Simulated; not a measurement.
Exchange energies: the exact (Fock) value of the Kohn-Sham orbitals and density-functional approximations, in hartree. Species: Fr4+ [Hg] 6p3; Tc+ [Kr] 4d5 5s1. All-electron calculation, non-relativistic Kohn-Sham, exchange-only B88, spin-polarised, spherical densities, point nucleus. Program: a radial shooting solver on a logarithmic mesh with Libxc functionals. Every spin shell is full or empty, so the densities are truly spherical. Functionals are evaluated on that one density, not self-consistently.

functional      Fr4+       Tc+
exact       -393.245  -124.172
LDA          -378.66   -117.77
B88          -393.34   -124.24
PW86         -391.45   -124.07
WC           -390.73   -123.06
SOGGA        -386.23   -121.20
TPSS         -391.35   -123.92
revTPSS      -389.58   -123.10
SCAN         -393.30   -124.45
r2SCAN       -392.36   -124.11

Timing: of two timed runs behind this, the shorter took 0.29 s of wall time and the longer 0.43 s, on one thread (processor not recorded).
